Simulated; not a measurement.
Reactions of C$_{2}$H$_{4}$GaN (`[GaH2][C]1=NC1`).

Computed with an electronic-structure code on PBE0-D4/def2-TZVP structures; ΔE is electronic, products minus reactants. CCSD(T)/CBS adds triple-zeta CCSD(T) − MP2 to the extrapolated MP2 energy (def2 sets, frozen cores). This one scheme is used for every species. DFT in def2-TZVPP. B3LYP here is the variant with VWN-RPA as its local correlation; programs differ in this. Elements past krypton have def2 core potentials. For Ga, In outer-core shells are correlated without core-valence functions, which leaves a few kJ/mol of doubt a bond. Scalar relativity is left out up to krypton. One conformer a species, not always the lowest. Close contacts that the SMILES don't draw, and that count in the energies: Ga···O 2.21 Å in `OC[CH2][GaH2]`; Ga···O 2.20 Å in `O[Si](O)(O)[O][GaH2]`; O···Ga 2.33 Å in `C[B]([GaH2])CO`.

```csv
reaction,B2PLYP (eV),B3LYP-D4 (eV),ωB97X-V (eV),HF/CBS(def2) (eV)
`[GaH2][C]1=NC1` + `COCCO` → `OC[CH2][GaH2]` + `COC1=NC1`,-0.38,-0.38,-0.39,-0.21
`[GaH2][C]1=NC1` + `[InH3]` → `[InH2][C]1=NC1` + `[GaH3]`,0.07,0.09,0.07,0.06
`[GaH2][C]1=NC1` + `O[Si](O)(O)O` → `O[Si](O)(O)[O][GaH2]` + `C1=NC1`,-0.77,-0.75,-0.82,-0.74
`[GaH2][C]1=NC1` + `CB(O)CO` → `C[B]([GaH2])CO` + `OC1=NC1`,1.96,1.88,1.88,2.10
```

Question: Give the CCSD(T)/CBS values in the same order. (Best estimate.)

Answer: the program gave: -0.37, 0.07, -0.79, 1.97 eV.

Largest T1 diagnostic: 0.014, for `[InH3]`.

Wall times of runs on species here: PBE0-D4/def2-TZVP vibrational analysis (11 runs), 14 s to 4.1 min each. They ran on 2 to 4 threads of various AMD EPYC, Arm Neoverse and Intel Xeon processors (where recorded), plus one NVIDIA H100 GPU for 2 of the runs. Some shared hosts and GPUs; development build.
